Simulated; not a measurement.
Problem. The mean radii <r> (bohr) of the occupied orbitals of an atom or ion are listed with their occupations. All-electron calculation, Dirac Kohn-Sham, PW91, spin-unpolarised, spherical densities, point nucleus. Program: a radial shooting solver on a logarithmic mesh with Libxc functionals.

| orbital | occ. | <r> |
|---|---|---|
| 1s1/2 | 2 | 0.01138 |
| 2s1/2 | 2 | 0.04689 |
| 2p1/2 | 2 | 0.03730 |
| 2p3/2 | 4 | 0.04918 |
| 3s1/2 | 2 | 0.1231 |
| 3p1/2 | 2 | 0.1149 |
| 3p3/2 | 4 | 0.1361 |
| 3d3/2 | 4 | 0.1165 |
| 3d5/2 | 6 | 0.1225 |
| 4s1/2 | 2 | 0.2651 |
| 4p1/2 | 2 | 0.2619 |
| 4p3/2 | 4 | 0.3018 |
| 4d3/2 | 4 | 0.2947 |
| 4d5/2 | 6 | 0.3059 |
| 4f5/2 | 6 | 0.2873 |
| 4f7/2 | 8 | 0.2926 |
| 5s1/2 | 2 | 0.5350 |
| 5p1/2 | 2 | 0.5498 |
| 5p3/2 | 4 | 0.6331 |
| 5d3/2 | 4 | 0.6869 |
| 5d5/2 | 6 | 0.7148 |
| 6s1/2 | 2 | 1.165 |
| 6p1/2 | 1.66667 | 1.282 |
| 6p3/2 | 3.33333 | 1.529 |
| 5f5/2 | 6 | 0.9569 |
| 5f7/2 | 8 | 0.9859 |
| 7p1/2 | 0.333333 | 3.158 |
| 7p3/2 | 0.666667 | 3.617 |

Name the element and its charge. Open shells, if any, are shared by 2j + 1.

Solution. Z = 103, lawrencium, charge +3: Lr3+ in [Hg] 5f14 6p5 7p1. The 1s radius gives Z: for a bare nucleus <r> = (2 gamma + 1)/(2Z) with gamma = sqrt(1 - (Z/c)^2), 0.01126 bohr for Z = 103, and screening makes it slightly larger (0.01138 here). The occupations add up to 100, and the charge is Z minus that.

Timing: the calculation behind this took 0.24 s of wall time on one thread (processor not recorded).
